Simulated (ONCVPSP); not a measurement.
Tc: what ONCVPSP 4.0.1 does with a changed input

Command:

```bash
oncvpsp.x < Tc.dat > Tc.out
```

Input:

```
# ATOM AND REFERENCE CONFIGURATION
# atsym  z   nc   nv     iexc    psfile
  Tc 43.00    8    3  -102130      upf
#
#   n    l    f
    1    0    2.00
    2    0    2.00
    2    1    6.00
    3    0    2.00
    3    1    6.00
    3    2   10.00
    4    0    2.00
    4    1    6.00
    4    2    5.00
    5    0    1.00
    5    1    1.00
#
# PSEUDOPOTENTIAL AND OPTIMIZATION
# lmax
    2
#
#   l,   rc,      ep,       ncon, nbas, qcut
    0    2.60    0.00    5    9    2.70
    1    2.75    0.00    6    9    3.20
    2    1.90    0.00    4    9    8.90
#
# LOCAL POTENTIAL
# lloc, lpopt,  rc(5),   dvloc0
    4    5    1.40    6.00
#
# VANDERBILT-KLEINMAN-BYLANDER PROJECTORs
# l, nproj, debl
    0    2    3.60
    1    2    2.90
    2    2    1.20
#
# MODEL CORE CHARGE
# icmod, fcfact, rcfact
    1    0.25    0.00
#
# LOG DERIVATIVE ANALYSIS
# epsh1, epsh2, depsh
   -2.00    5.00    0.02
#
# OUTPUT GRID
# rlmax, drl
    6.00    0.01
#
# TEST CONFIGURATIONS
# ncnf
    4
# nvcnf
#   n    l    f
    3
    4    2    5.00
    5    0    2.00
    5    1    0.00
#
    3
    4    2    5.00
    5    0    1.00
    5    1    0.00
#
    3
    4    2    5.00
    5    0    0.00
    5    1    0.00
#
    3
    4    2    5.00
    5    0    0.00
    5    1    1.00
#
```

This is an input that runs to its end, with one change: ncon of l = 1 set to 6. The unchanged file is no sound one. Note: no bound ghost flagged; GHOST(+) flagged for s at 53.5 eV, p at 93.2 eV.

Question: How does the run end?

Answer: The program refuses the input: "test_data: must have 3 <= ncon <= 5, l= 1".

```
ONCVPSP  (Optimized Norm-Conservinng Vanderbilt PSeudopotential)
scalar-relativistic version 4.0.1

test_data: must have 3 <= ncon <= 5, l=   1
ERROR: test_data found   1 ERROR; stopping
```
